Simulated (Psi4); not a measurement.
Intended: H3Al, charge -1, doublet, at a GFN2-xTB geometry (such geometries of metal compounds can be far from the true shape) (a state made from the parent by changing its charge; the spin is typed, not shown lowest) (a gas-phase anion, which may not be bound at this level), MP2/3-21G (Psi4).

Psi4 was given this input:
```
memory 2 GB

molecule mol {
-1 2
  Al   -0.129721   -0.014469    0.058364
  H     1.191334   -0.376228    1.036755
  H     0.289656    1.517910   -0.497727
  H     0.205379   -0.953579   -1.297764
}

set basis 3-21g
set reference uhf
set scf_type rijcosx

energy('mp2')
print_variables()
```

What the program printed (banner, timings and long lists left out):

```
Traceback (most recent call last):
  File "psi4", line 375, in <module>
  File "<string>", line 25, in <module>

RuntimeError:
Fatal Error: RIJCOSX is not a valid choice
The most recent 5 function calls were:

psi::PsiException::PsiException(std::__cxx11::basic_string<char, std::char_traits<char>, std::allocator<char> >, char const*, int)
psi::Data::assign(std::__cxx11::basic_string<char, std::char_traits<char>, std::allocator<char> >)
psi::Options::set_global_str(std::__cxx11::basic_string<char, std::char_traits<char>, std::allocator<char> > const&, std::__cxx11::basic_string<char, std::char_traits<char>, std::allocator<char> > const&)

Printing out the relevant lines from the Psithon --> Python processed input file:
      H     0.205379   -0.953579   -1.297764
    ""","mol")
    core.IO.set_default_namespace("mol")
    core.set_global_option("BASIS", "3-21g")
    core.set_global_option("REFERENCE", "uhf")
--> core.set_global_option("SCF_TYPE", "rijcosx")
    energy('mp2')
    print_variables()

!----------------------------------------------------------------------------------!
!                                                                                  !
! Fatal Error: RIJCOSX is not a valid choice                                       !
! The most recent 5 function calls were:                                           !
! psi::PsiException::PsiException(std::__cxx11::basic_string<char,                 !
!     std::char_traits<char>, std::allocator<char> >, char const*, int)            !
! psi::Data::assign(std::__cxx11::basic_string<char, std::char_traits<char>,       !
!     std::allocator<char> >)                                                      !
! psi::Options::set_global_str(std::__cxx11::basic_string<char,                    !
!     std::char_traits<char>, std::allocator<char> > const&,                       !
!     std::__cxx11::basic_string<char, std::char_traits<char>,                     !
!     std::allocator<char> > const&)                                               !
!                                                                                  !
!----------------------------------------------------------------------------------!
```

Q: Why isn't this the intended calculation, and what should change?

A: scf_type has a value that isn't offered. The program stops before any SCF cycle: `Fatal Error: RIJCOSX is not a valid choice`. Mend: df, pk, direct or cd, or the default.
```diff
 set reference uhf
-set scf_type rijcosx
```
The mended run converges to -242.31515 Eh.
